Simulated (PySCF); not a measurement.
Changes within a family of molecules, several properties at once.

PySCF, B3LYP/def2-SVPD, density fitting, gas phase; each molecule at its own PBE0-D3(BJ)/def2-SVP geometry, one conformer. Singlet excitations by full TDDFT with frozen cores and triplets by Tamm–Dancoff TDDFT. 

Reference: `CC[Si](CC)(NC)NC`, with HOMO energy -6.08 eV, LUMO energy 0.26 eV, lowest singlet excitation 5.46 eV, lowest triplet excitation 5.33 eV, mean polarisability 116.9 au and dipole moment 0.16 D.

Changes against it:

```tsv
molecule	Δ HOMO energy (eV)	Δ LUMO energy (eV)	Δ lowest singlet excitation (eV)	Δ lowest triplet excitation (eV)	Δ mean polarisability (au)	Δ dipole moment (D)
CC[Si](CC)(OC(C)C)OC(C)C	-1.04	0.00	+1.15	+1.19	+37.5	+0.58
CCN[Si](CC)(CC)NCC	0.00	-0.01	+0.03	+0.04	+25.2	+0.02
CC[Si]([SiH3])([SiH3])CC	-1.19	-0.50	+0.76	+0.17	+24.1	+1.29
```

Rows whose labels were lost:

| row | Δ HOMO energy (eV) | Δ LUMO energy (eV) | Δ lowest singlet excitation (eV) | Δ lowest triplet excitation (eV) | Δ mean polarisability (au) | Δ dipole moment (D) |
| --- | --- | --- | --- | --- | --- | --- |
| P | -1.81 | -0.73 | +0.97 | +0.71 | +0.9 | +2.35 |
| Q | -1.88 | -0.49 | +1.42 | +1.20 | -1.6 | +3.59 |

Question: Which row belongs to which of `CC[Si](CC)(N=C=O)N=C=O` and `CC[Si](Br)(Br)CC`?

Answer: P = `CC[Si](Br)(Br)CC` and Q = `CC[Si](CC)(N=C=O)N=C=O`. P and Q are told apart most clearly by the dipole moment (+2.35 against +3.59 D).

Timing: 6 timed runs behind this (TDDFT B3LYP/def2-SVPD; inputs of 17 to 37 atoms) needed 55 s to 5.7 min of wall time each (median 3.6 min), on 1 to 2 threads of various AMD EPYC and Intel Xeon processors. The hosts were shared with other jobs, which can slow a run.
